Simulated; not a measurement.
Task: No5+, configuration [Rn] 5f(5/2: 5, 7/2: 6). Calculated with a radial shooting solver on a logarithmic mesh with Libxc functionals: Dirac Kohn-Sham, relativistic LDA (MacDonald-Vosko exchange, VWN5 correlation), spin-unpolarised, spherical densities, finite nucleus; Fermi nuclear charge, rms radius 5.9 fm (estimated from 0.836 A^(1/3) + 0.57 fm). Some entries of the table are withheld. Estimate them.

orbital  occ.  eigenvalue (hartree)  <r^2> (bohr^2)
1s1/2       2                   (1)       0.0001951
2s1/2       2                   (2)        0.002819
2p1/2       2             -1030.499        0.001888
2p3/2       4             -796.3764        0.003039
3s1/2       2             -278.8549         0.01832
3p1/2       2             -263.6840         0.01623
3p3/2       4             -208.2143         0.02222
3d3/2       4             -184.4670         0.01642
3d5/2       6             -173.9005         0.01798
4s1/2       2             -76.89061         0.08318
4p1/2       2             -69.75030         0.08170
4p3/2       4             -54.53220          0.1070
4d3/2       4             -43.28895          0.1034
4d5/2       6             -40.60112          0.1110
4f5/2       6             -25.70571         0.09908
4f7/2       8             -24.94630          0.1025
5s1/2       2             -19.74836          0.3349
5p1/2       2                   (3)          0.3545
5p3/2       4                   (4)          0.4643
5d3/2       4              -8.27845          0.5507
5d5/2       6              -7.67377          0.5941
6s1/2       2              -4.66581           1.524
6p1/2       2              -3.70500             (5)
6p3/2       4              -2.97173             (6)
5f5/2       5              -2.71945           1.037
5f7/2       6              -2.61927           1.089

Result: 
(1) 1s1/2 eigenvalue (hartree): -5449.153
(2) 2s1/2 eigenvalue (hartree): -1062.825
(3) 5p1/2 eigenvalue (hartree): -16.74094
(4) 5p3/2 eigenvalue (hartree): -12.68749
(5) 6p1/2 <r^2> (bohr^2): 1.810
(6) 6p3/2 <r^2> (bohr^2): 2.462

Cost: the calculation behind this took 0.15 s of wall time on one thread (processor not recorded).
